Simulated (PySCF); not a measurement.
Level of theory: PySCF 2.14.0, delta-SCF UKS SCAN, pcX-2 on the ionised atom, pcseg-1 elsewhere, spin-free X2C. Geometries: PBE0-D3(BJ)/def2-SVP; isolated species, one conformer each. Values against the vacuum level.

Question: Order these sites by rising C 1s binding energy.
A. Carbon in `CS[BH-]1[PH2+][BH2-][PH2+]1`
B. C2 in `[CH2:1]1[C@H:2]2[CH2:3][C@H:4]3[C@@H:5]1[C@@H:6]23`
C. C3 in `[CH:1]#[C:2][C@@H:3]1[CH2:4][C@@H:5]1[CH3:6]`
D. C1 in `[CH:1]1=[CH:2][C@H:3]2[CH2:4][C@H:5]2[CH2:6]1`

Answer: D (289.95 eV), B (290.53 eV), A (290.80 eV), C (291.26 eV).

From the lowest up, the atoms are bonded to: C (double bond), C and H (289.95); 3 C and H (290.53); S and 3 H (290.80); 3 C and H (291.26).

Run times: 4 timed runs behind this (inputs of 14 to 16 atoms) took 34 to 91 s of wall time each, on one thread of Arm Neoverse N1 or Intel Xeon 6975P-C (where recorded). Some hosts were shared, so the times are rough.
